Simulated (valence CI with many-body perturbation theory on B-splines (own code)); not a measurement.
Lr XXII: electric-dipole lines

Method: relativistic CI+MBPT: four valence electrons over a frozen Dirac-Fock core [Xe] 4f14 5d10, a basis of 7 s, 7 p, 7 d, 7 f, 4 g, 2 h functions for each j, with the one-electron correlation potential Σ1, the two-electron term Σ2, the three-electron term Σ3, Breit, model QED; selected CI, second order for the rest, scaled by the run's own slope (own B-spline code, finite nucleus).

No measured levels were compared; by estimate terms of the open shell hold to a few per cent of their energy, and close levels can change places; configurations with another count of f electrons can be misplaced by thousands of cm⁻¹.

Lines 201 to 250 of 559 in falling wavelength, among levels below 382980 cm⁻¹, chosen from the strongest by gf and those to the six lowest levels. Wavelengths and rates use the calculated energies, so an error of 2000 cm⁻¹ moves a line at 60.99 nm by 1.2 % and its rate by three times that or more. Electric multipoles are in the length gauge, E1 and E2 with the static RPA response of the core. Weak lines are less certain than strong ones. Lines between different terms over intervals too small for the method are left out, as are lines whose strength nearly cancels. Where a level lies close to another of its J and parity, the split of strength between their lines is uncertain. The highest levels of a list are the least certain.

Levels are named by their leading jj configuration (3d3/2^4 stands for four electrons in 3d with j = 3/2), which in mixed levels can hold well under half, so a name can repeat and another be missing. Letters in brackets count levels of one name in rising energy.

```csv
λ vac (nm),Upper,Lower,A (s⁻¹),S (a.u.) with core polarisation,S without
60.99,(5f5/2^2 5f7/2^2) J=4 [e],(5f5/2 5f7/2^2 6s) J=3 [a],1.13e+06,1.14e-03,1.68e-03
60.89,(5f5/2^2 5f7/2^2) J=3 [f],(5f5/2 5f7/2^2 6s) J=2 [c],1.27e+06,9.89e-04,1.43e-03
60.86,(5f5/2^2 5f7/2^2) J=5 [d],(5f5/2 5f7/2^2 6s) J=6 [b],1.65e+06,2.02e-03,2.95e-03
60.72,(5f7/2^2 6s 6p1/2) J=5 [b],(5f7/2 6s^2 6p1/2) J=4,1.43e+06,1.73e-03,2.42e-03
60.49,(5f5/2^2 5f7/2^2) J=8 [b],(5f5/2^2 5f7/2 6s) J=7 [b],1.36e+06,2.53e-03,3.71e-03
60.44,(5f5/2 5f7/2^3) J=3,(5f5/2 5f7/2^2 6s) J=3 [b],2.22e+06,1.69e-03,2.50e-03
60.39,(5f5/2 5f7/2^2 6s) J=3 [c],(5f5/2 5f7/2 6s^2) J=2,2.07e+06,1.58e-03,2.31e-03
60.32,(5f7/2^3 6s) J=6,(5f7/2^2 6s^2) J=6,1.31e+06,1.84e-03,2.65e-03
60.30,(5f5/2^2 5f7/2 6s) J=3 [c],(5f5/2^2 6s^2) J=2,5.02e+05,3.80e-04,5.57e-04
60.18,(5f5/2 5f7/2^2 6s) J=3 [e],(5f7/2^2 6s^2) J=4,1.42e+06,1.07e-03,1.57e-03
59.89,(5f5/2 5f7/2^2 6s) J=5 [b],(5f5/2 5f7/2 6s^2) J=4,1.20e+06,1.40e-03,2.08e-03
59.78,(5f5/2^2 5f7/2^2) J=8 [c],(5f5/2 5f7/2^2 6s) J=7 [b],6.95e+06,1.25e-02,1.82e-02
59.58,(5f5/2^2 5f7/2^2) J=2 [e],(5f5/2 5f7/2^2 6s) J=2 [a],2.63e+06,1.37e-03,2.01e-03
59.55,(5f5/2^2 5f7/2^2) J=3 [e],(5f5/2 5f7/2^2 6s) J=2 [a],1.27e+06,9.30e-04,1.35e-03
59.52,(5f5/2^2 5f7/2 6s) J=4 [b],(5f5/2^2 6s^2) J=4,4.47e+05,4.19e-04,6.23e-04
59.49,(5f5/2^2 5f7/2^2) J=4 [d],(5f5/2 5f7/2^2 6s) J=5 [a],9.84e+05,9.20e-04,1.34e-03
59.37,(5f5/2 5f7/2^2 6s) J=6 [b],(5f5/2 5f7/2 6s^2) J=5,4.58e+05,6.14e-04,8.92e-04
59.33,(5f5/2 5f7/2^3) J=5,(5f5/2 5f7/2^2 6s) J=5 [c],8.89e+05,1.01e-03,1.46e-03
59.27,(5f5/2 5f7/2^3) J=6,(5f5/2 5f7/2^2 6s) J=6 [c],7.20e+05,9.62e-04,1.43e-03
58.88,(5f5/2^2 5f7/2^2) J=7 [c],(5f5/2 5f7/2^2 6s) J=7 [b],1.24e+06,1.88e-03,2.75e-03
58.79,(5f5/2^2 5f7/2^2) J=5 [f],(5f5/2 5f7/2^2 6s) J=6 [c],2.57e+06,2.83e-03,4.15e-03
58.57,(5f5/2^2 5f7/2^2) J=5 [d],(5f5/2^2 5f7/2 6s) J=4 [d],3.74e+06,4.08e-03,5.93e-03
58.50,(5f5/2 5f7/2^2 6s) J=3 [b],(5f5/2 5f7/2 6s^2) J=3,2.07e+05,1.43e-04,2.01e-04
58.44,(5f5/2 5f7/2^2 6s) J=1 [b],(5f5/2^2 6s^2) J=0,1.50e+06,4.43e-04,6.56e-04
58.44,(5f5/2 5f7/2^2 6s) J=3 [b],(5f5/2 5f7/2 6s^2) J=4,4.54e+05,3.13e-04,4.58e-04
58.41,(5f5/2 5f7/2^3) J=5,(5f5/2 5f7/2^2 6s) J=6 [c],8.70e+05,9.41e-04,1.39e-03
58.14,(5f5/2^2 5f7/2^2) J=4 [c],(5f5/2^2 5f7/2 6s) J=3 [d],2.25e+06,1.97e-03,2.85e-03
57.94,(5f5/2^2 5f7/2^2) J=5 [f],(5f5/2 5f7/2^2 6s) J=4 [c],9.59e+05,1.01e-03,1.48e-03
57.81,(5f5/2^2 5f7/2^2) J=5 [e],(5f5/2 5f7/2^2 6s) J=5 [a],1.12e+06,1.17e-03,1.71e-03
57.81,(5f5/2^3 5f7/2) J=6 [b],(5f5/2^2 5f7/2 6s) J=6 [b],9.92e+05,1.23e-03,1.80e-03
57.75,(5f5/2^3 5f7/2) J=2 [a],(5f5/2^3 6s) J=1,2.87e+06,1.37e-03,1.98e-03
57.52,(5f5/2^2 5f7/2^2) J=3 [e],(5f5/2 5f7/2^2 6s) J=4 [a],4.99e+06,3.28e-03,4.79e-03
57.51,(5f5/2^3 5f7/2) J=4 [c],(5f5/2^2 5f7/2 6s) J=5 [b],2.23e+06,1.88e-03,2.73e-03
57.45,(5f5/2^2 5f7/2^2) J=3 [b],(5f5/2^2 5f7/2 6s) J=4 [b],5.51e+06,3.61e-03,5.25e-03
57.19,(5f5/2 5f7/2 6s 6p1/2) J=2 [c],(5f5/2 6s^2 6p1/2) J=2,2.13e+06,9.82e-04,1.41e-03
57.13,(5f5/2 5f7/2^2 6s) J=2 [b],(5f5/2 5f7/2 6s^2) J=3,1.06e+06,4.89e-04,7.10e-04
57.07,(5f5/2^2 5f7/2^2) J=5 [f],(5f5/2 5f7/2^2 6s) J=4 [b],1.83e+06,1.85e-03,2.69e-03
56.98,(5f5/2^2 5f7/2^2) J=7 [c],(5f5/2 5f7/2^2 6s) J=6 [b],6.54e+05,8.95e-04,1.32e-03
56.93,(5f5/2^2 5f7/2 6s) J=3 [d],(5f5/2^2 6s^2) J=2,9.32e+05,5.94e-04,8.61e-04
56.81,(5f7/2^3 6s) J=5 [b],(5f7/2^2 6s^2) J=6,2.10e+06,2.09e-03,3.03e-03
56.72,(5f5/2 5f7/2^3) J=5,(5f5/2 5f7/2^2 6s) J=4 [b],9.67e+05,9.58e-04,1.42e-03
56.61,(5f5/2 5f7/2^2 6s) J=6 [c],(5f5/2 5f7/2 6s^2) J=5,3.31e+06,3.85e-03,5.67e-03
56.29,(5f5/2^2 5f7/2^2) J=8 [c],(5f5/2 5f7/2^2 6s) J=8 [a],1.92e+06,2.88e-03,4.17e-03
56.28,(5f5/2^2 5f7/2^2) J=5 [b],(5f5/2^2 5f7/2 6s) J=5 [b],9.72e+05,9.41e-04,1.39e-03
56.23,(5f5/2 5f7/2^2 6s) J=4 [d],(5f5/2 5f7/2 6s^2) J=3,5.05e+05,3.99e-04,5.73e-04
56.18,(5f5/2 5f7/2^2 6s) J=4 [d],(5f5/2 5f7/2 6s^2) J=4,8.05e+05,6.34e-04,9.26e-04
56.01,(5f5/2^2 5f7/2^2) J=2 [d],(5f5/2^2 5f7/2 6s) J=2 [b],2.01e+06,8.72e-04,1.27e-03
56.00,(5f5/2^2 5f7/2 6s) J=1 [c],(5f5/2^2 6s^2) J=2,6.91e+06,1.80e-03,2.63e-03
55.88,(5f5/2 5f7/2^2 6s) J=2 [c],(5f5/2 5f7/2 6s^2) J=3,1.32e+06,5.70e-04,8.31e-04
55.83,(5f5/2^2 5f7/2 6s) J=2 [d],(5f5/2^2 6s^2) J=2,4.11e+05,1.77e-04,2.64e-04
```

Cost: the calculation behind this took 7.3 min on one thread of Intel Xeon at 2.3 GHz. The host was shared with other jobs, which can slow a run.
